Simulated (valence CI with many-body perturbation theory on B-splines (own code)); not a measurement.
**From CI to CI+MBPT in Fl XII**

Computed by valence CI with perturbative core correlation (CI+MBPT): three valence electrons over a frozen Dirac-Fock core [Rn] 5f14, a basis of 9 s, 9 p, 10 d, 8 f, 5 g, 3 h, 1 i functions for each j, with the one-electron correlation potential Σ1, the two-electron term Σ2, the three-electron term Σ3, Breit, model QED; selected CI, second order for the rest, scaled by the run's own slope (own B-spline code, finite nucleus).

No measured levels were compared; by estimate terms of the open shell hold to 2 to 4 % of their energy, and close levels can change places. Core correlation moves these levels by up to 14000 cm⁻¹, and in measured spectra 5 to 20 % of such shifts remained as error; rates that hang on mixing are uncertain with them. The list stops below the first excitations out of the core. The start configuration was taken from a lighter ion of the sequence.

Each rung adds one term. CI alone is the Dirac-Coulomb CI over the frozen core; QED comes last and gives the full result, which names the levels. Energies are above (6d3/2^3) J=3/2 on the same rung, in cm⁻¹.

Levels are named by their leading jj configuration (3d3/2^4 stands for four electrons in 3d with j = 3/2), which in mixed levels can hold well under half, so a name can repeat and another be missing. Letters in brackets count levels of one name in rising energy.

| Level | CI alone | + Σ1 | + Σ2 | + Σ3 | + Breit | Full |
| --- | --- | --- | --- | --- | --- | --- |
| (6d3/2^2 6d5/2) J=5/2 [a] | 38971 | 41710 | 42074 | 42093 | 41505 | 41622 |
| (6d3/2^2 6d5/2) J=3/2 | 45174 | 47851 | 48071 | 48143 | 47581 | 47699 |
| (6d3/2^2 6d5/2) J=7/2 | 49537 | 52436 | 52716 | 52693 | 52069 | 52192 |
| (6d3/2^2 6d5/2) J=1/2 | 50285 | 53020 | 53168 | 53233 | 52660 | 52784 |
| (6d3/2^2 6d5/2) J=9/2 | 50814 | 53622 | 53760 | 53760 | 53149 | 53267 |
| (6d3/2^2 6d5/2) J=5/2 [b] | 72799 | 75952 | 76008 | 75933 | 75293 | 75428 |
| (6d3/2 6d5/2^2) J=7/2 [a] | 87682 | 93131 | 94159 | 94154 | 92989 | 93226 |
| (6d3/2 6d5/2^2) J=9/2 | 92565 | 98151 | 98918 | 98943 | 97739 | 97979 |
| (6d3/2 6d5/2^2) J=3/2 [a] | 96254 | 101761 | 103139 | 103103 | 101948 | 102193 |
| (6d3/2 6d5/2^2) J=1/2 | 97731 | 103269 | 104550 | 104603 | 103444 | 103704 |
| (6d3/2 6d5/2^2) J=5/2 [a] | 103129 | 108470 | 108758 | 108624 | 107502 | 107735 |
| (6d3/2 6d5/2^2) J=11/2 | 103239 | 108867 | 109280 | 109244 | 108032 | 108273 |
| (6d3/2 6d5/2^2) J=5/2 [b] | 109033 | 114697 | 115729 | 115639 | 114459 | 114720 |
| (6d3/2 6d5/2^2) J=7/2 [b] | 111497 | 117061 | 117521 | 117423 | 116251 | 116499 |
| (6d3/2 6d5/2^2) J=3/2 [b] | 127495 | 133545 | 135680 | 135572 | 134350 | 134622 |
| (6d5/2^3) J=9/2 | 140282 | 148598 | 150361 | 150336 | 148559 | 148926 |
| (6d5/2^3) J=3/2 | 153893 | 161870 | 163583 | 163432 | 161749 | 162118 |
| (6d5/2^3) J=5/2 | 164024 | 172237 | 174844 | 174645 | 172931 | 173305 |
| (6d3/2^2 7s) J=3/2 | 180882 | 182690 | 186681 | 186914 | 187311 | 188782 |

(1) How does the ionisation energy move along the ladder, and which term matters most?

## Answers

(1) CI alone 175.63, + Σ1 177.71, + Σ2 178.54, + Σ3 178.54, + Breit 178.43, + QED 178.47 eV. The largest step is Σ1, 2.08 eV.

Run time: the calculation behind this took 2.2 min (wall time) on one thread of Intel Xeon at 2.3 GHz. The host was shared with other jobs, which can slow a run.
